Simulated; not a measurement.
H3ClGeSi, SMILES `[SiH3][Ge][Cl]` (lower singlet) (charge 0, multiplicity 1). This singlet lies 1.09 eV below the relaxed triplet at the level frozen-core CCSD(T)/cc-pVTZ.

Z-matrix (Å, degrees):
```
Si
H 1 1.4817
H 1 1.4893 2 109.08
H 1 1.4897 2 109.10 3 116.37
Ge 1 2.5019 2 114.86 3 -121.93
Cl 5 2.2139 1 95.86 2 -1.87
```
Charge 0, multiplicity 1.

The restricted HF start is unstable towards unrestricted orbitals.

Task: Give the natural occupations of the active orbitals, the CASSCF energy and the corrected energy for frozen-core SC-NEVPT2@CASSCF(2e,2o)/cc-pVTZ // B3LYP-D3(BJ)/def2-TZVP.

Result: 
```json
{
  "natural_occupations": "1.93, 0.07",
  "CASSCF energy": "-2825.6547 Ha",
  "corrected_energy": "-2826.1131 Ha"
}
```
